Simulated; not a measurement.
Initial-state core-level shifts of the fermium ion Fm+ when its valence configuration changes from [Rn] 5f12 7s1. Method: Dirac Kohn-Sham, BLYP, spin-unpolarised, spherical densities, finite nucleus; open shells fill j = l - 1/2 first; Fermi nuclear charge, rms radius 5.89 fm (estimated from 0.836 A^(1/3) + 0.57 fm); computed with a radial shooting solver on a logarithmic mesh with Libxc functionals. Shifts are changes of the shell-averaged eigenvalues in eV (positive: less bound); the change of the density at the nucleus, which sets a Mossbauer isomer shift, is in e/bohr^3, on a base of 1.218e+07.

| valence | 1s | 2s | 4d | 5d | density at nucleus |
|---|---|---|---|---|---|
| 5f12 6d1 | +0.933 | +0.985 | +0.969 | +1.014 | -322 |
| 5f11 7s1 7p1 | -7.482 | -7.793 | -8.074 | -7.779 | +297 |
| 5f12 7p1 | -1.162 | -1.152 | -1.147 | -1.156 | -290 |
| 5f10 7s1 7p2 | -15.591 | -16.293 | -16.884 | -16.108 | +661 |
| 5f11 6d2 | -3.778 | -3.964 | -4.293 | -3.918 | -154 |
| 5f9 6d1 7s1 7p2 | -21.224 | -22.271 | -23.243 | -21.804 | +929 |
| 5f10 7s2 7p1 | -14.548 | -15.251 | -15.841 | -15.068 | +1046 |
| 5f12 6d0.5 7s0.5 | +0.498 | +0.524 | +0.516 | +0.539 | -166 |
| 5f13 | +5.236 | +5.474 | +5.714 | +5.574 | -453 |

Run times: 10 timed runs behind this took 0.25 to 0.3 s of wall time each (median 0.28 s), on one thread (processor not recorded).
